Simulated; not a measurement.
Species: the nobelium ion No59+. Configuration: [Kr] 4d7. Calculated with a radial shooting solver on a logarithmic mesh with Libxc functionals: scalar-relativistic Kohn-Sham, r2SCAN, spin-polarised, spherical densities, finite nucleus; open shells are filled with parallel spins first (spin-orbit coupling, left out, can overturn this in heavy ions); meta-GGA in the generalised Kohn-Sham scheme; Fermi nuclear charge, rms radius 5.9 fm (estimated from 0.836 A^(1/3) + 0.57 fm).

Unscreened Slater integrals over Kohn-Sham orbitals (cm^-1). They are taken over the spin-up orbitals.

integral,value
"F0(4d,4d)",729060
"F2(4d,4d)",370130
"F4(4d,4d)",252550
"F0(4d,4p)",726770
"F2(4d,4p)",370220
"G1(4d,4p)",459230
"G3(4d,4p)",294830
"F0(4d,4s)",749940
"G2(4d,4s)",372290
"F0(4p,4p)",726880
"F2(4p,4p)",376210
"F0(4p,4s)",749300
"G1(4p,4s)",495360
"F0(4s,4s)",775320

Derived for the open shells (J is the average intra-shell exchange parameter used in DFT+U). 4d: Racah B = F2/49 - 5 F4/441 = 4690 cm^-1, C = 35 F4/441 = 20040 cm^-1, C/B = 4.27, F4/F2 = 0.682, J = (F2 + F4)/14 = 44480 cm^-1.

Time and hardware: the calculation behind this took 0.22 s of wall time on one thread (processor not recorded).
